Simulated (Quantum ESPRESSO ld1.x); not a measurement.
Task: The mean radii <r> (bohr) of the occupied orbitals of an atom or ion are listed with their occupations. All-electron calculation, Dirac Kohn-Sham, PBEsol, spin-unpolarised, spherical densities, point nucleus. Program: ld1.x of Quantum ESPRESSO 7.5.

orbital     occ.      <r>
1s1/2          2  0.01257
2s1/2          2  0.05194
2p1/2          2  0.04176
2p3/2          4  0.05271
3s1/2          2   0.1356
3p1/2          2   0.1271
3p3/2          4   0.1467
3d3/2          4   0.1261
3d5/2          6   0.1318
4s1/2          2   0.2933
4p1/2          2   0.2909
4p3/2          4   0.3288
4d3/2          4   0.3233
4d5/2          6   0.3344
4f5/2          6   0.3187
4f7/2          8   0.3240
5s1/2          2   0.5993
5p1/2          2   0.6190
5p3/2          4   0.6967
5d3/2          4   0.7609
5d5/2          6   0.7863
6s1/2          2    1.240
6p1/2          2    1.336
6p3/2          4    1.501
5f5/2    1.71429    1.004
5f7/2    2.28571    1.021

Name the element and its charge. Open shells, if any, are shared by 2j + 1.

Result: Z = 97, berkelium, charge +7: Bk7+ in [Rn] 5f4. The 1s radius gives Z: for a bare nucleus <r> = (2 gamma + 1)/(2Z) with gamma = sqrt(1 - (Z/c)^2), 0.01244 bohr for Z = 97, and screening makes it slightly larger (0.01257 here). The occupations add up to 90, and the charge is Z minus that.

The calculation behind this took 1.6 s of wall time on one thread (processor not recorded).
